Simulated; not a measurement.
Hs III, 106 electrons, occupied as [Rn] 5f14 7s2 6d(up 2, down 2) (spins set by hand, not the high-spin state). Method: scalar-relativistic Kohn-Sham, PBEsol, spin-polarised, spherical densities, finite nucleus; Fermi nuclear charge, rms radius 5.97 fm (estimated from 0.836 A^(1/3) + 0.57 fm); computed with a radial shooting solver on a logarithmic mesh with Libxc functionals.

X-ray form factor f0, the Fourier transform of the density (f0(0) = 106):

sin(theta)/lambda (1/angstrom),f0 (electrons)
0.05,104.861
0.1,101.747
0.15,97.371
0.2,92.456
0.25,87.485
0.3,82.694
0.4,73.924
0.5,66.316
0.6,59.849
0.8,49.842
1,42.667
1.25,36.151
1.5,31.153
2,23.307

The run behind this took 0.78 s of wall time on one thread (processor not recorded).
